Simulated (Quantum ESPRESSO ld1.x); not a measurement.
Q: The mean radii <r> (bohr) of the occupied orbitals of an atom or ion are listed with their occupations. Method: scalar-relativistic Kohn-Sham, LDA (Slater exchange, Perdew-Zunger correlation), spin-polarised, spherical densities, point nucleus, Perdew-Zunger self-interaction correction; computed with ld1.x of Quantum ESPRESSO 7.5.

| orbital | occ. | <r> |
|---|---|---|
| 1s down | 1 | 0.01216 |
| 1s up | 1 | 0.01216 |
| 2s up | 1 | 0.05108 |
| 2s down | 1 | 0.05108 |
| 2p up | 3 | 0.04870 |
| 2p down | 3 | 0.04870 |
| 3s up | 1 | 0.1321 |
| 3s down | 1 | 0.1321 |
| 3p up | 3 | 0.1383 |
| 3p down | 3 | 0.1383 |
| 3d up | 5 | 0.1262 |
| 3d down | 5 | 0.1262 |
| 4s up | 1 | 0.2841 |
| 4s down | 1 | 0.2841 |
| 4p up | 3 | 0.3097 |
| 4p down | 3 | 0.3097 |
| 4d up | 5 | 0.3200 |
| 4d down | 5 | 0.3200 |
| 4f up | 7 | 0.3098 |
| 4f down | 7 | 0.3097 |
| 5s up | 1 | 0.5773 |
| 5s down | 1 | 0.5765 |
| 5p up | 3 | 0.6548 |
| 5p down | 3 | 0.6538 |
| 5d up | 5 | 0.7554 |
| 5d down | 5 | 0.7546 |
| 6s up | 1 | 1.242 |
| 6s down | 1 | 1.250 |
| 6p up | 3 | 1.524 |
| 6p down | 3 | 1.541 |
| 5f up | 7 | 1.043 |
| 5f down | 2 | 1.057 |

Name the element and its charge. Open shells, if any, are filled with parallel spins first.

A: Z = 99, einsteinium, charge +4: Es4+ in [Rn] 5f9. The 1s radius gives Z: for a bare nucleus <r> = (2 gamma + 1)/(2Z) with gamma = sqrt(1 - (Z/c)^2), 0.01203 bohr for Z = 99, and screening makes it slightly larger (0.01216 here). The occupations add up to 95, and the charge is Z minus that.

The calculation behind this took 4.2 s on one thread (processor not recorded).
